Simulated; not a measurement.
Og, 118 electrons, occupied as [Rn] 5f14 6d10 7s1.75 7p6 6f0.25 (fractional occupations, a model configuration). All-electron calculation, scalar-relativistic Kohn-Sham, exchange-only LDA, spin-polarised, spherical densities, finite nucleus; open shells are filled with parallel spins first (spin-orbit coupling, left out, can overturn this in heavy ions); Fermi nuclear charge, rms radius 6.14 fm (estimated from 0.836 A^(1/3) + 0.57 fm). Program: a radial shooting solver on a logarithmic mesh with Libxc functionals.

Normalised radial functions P(r) = r R(r), r in bohr:

r,6d up,7p up,7p down
0.0009489,0.0000,0.0027,0.0027
0.001416,0.0001,0.0049,0.0049
0.002129,0.0003,0.0089,0.0089
0.003176,0.0009,0.0157,0.0156
0.004738,0.0025,0.0269,0.0267
0.007068,0.0067,0.0441,0.0438
0.01054,0.0175,0.0669,0.0665
0.01573,0.0431,0.0888,0.0882
0.02365,0.0983,0.0900,0.0895
0.03529,0.1890,0.0406,0.0403
0.05264,0.2798,-0.0622,-0.0618
0.07853,0.2408,-0.1251,-0.1243
0.1172,-0.0599,-0.0064,-0.0064
0.1748,-0.3788,0.1665,0.1655
0.2628,-0.0904,-0.0024,-0.0024
0.3921,0.5192,-0.2342,-0.2327
0.585,0.1933,0.0993,0.0987
0.8727,-0.7789,0.3412,0.3390
1.302,-0.9910,-0.1609,-0.1602
1.942,-0.4997,-0.6709,-0.6676
2.897,-0.1183,-0.6118,-0.6121
4.357,-0.0110,-0.2760,-0.2792
6.5,-0.0003,-0.0629,-0.0646
9.697,0.0000,-0.0059,-0.0061
14.47,0.0000,-0.0002,-0.0002
21.58,0.0000,0.0000,0.0000
32.19,0.0000,0.0000,0.0000
48.41,0.0000,0.0000,0.0000
72.22,0.0000,0.0000,0.0000
107.7,0.0000,0.0000,0.0000

6d up: eigenvalue -37.289 eV, 3 radial nodes at r = 0.110, 0.278, 0.634 bohr, <r> = 1.30 bohr, 90 % of the charge inside 1.89 bohr. 7p up: eigenvalue -8.060 eV, 5 radial nodes at r = 0.0420, 0.119, 0.262, 0.540, 1.18 bohr, <r> = 2.66 bohr, 90 % of the charge inside 3.93 bohr. 7p down: eigenvalue -7.951 eV, 5 radial nodes at r = 0.0420, 0.119, 0.262, 0.540, 1.18 bohr, <r> = 2.67 bohr, 90 % of the charge inside 3.95 bohr.

The run behind this took 0.49 s of wall time on one thread (processor not recorded).
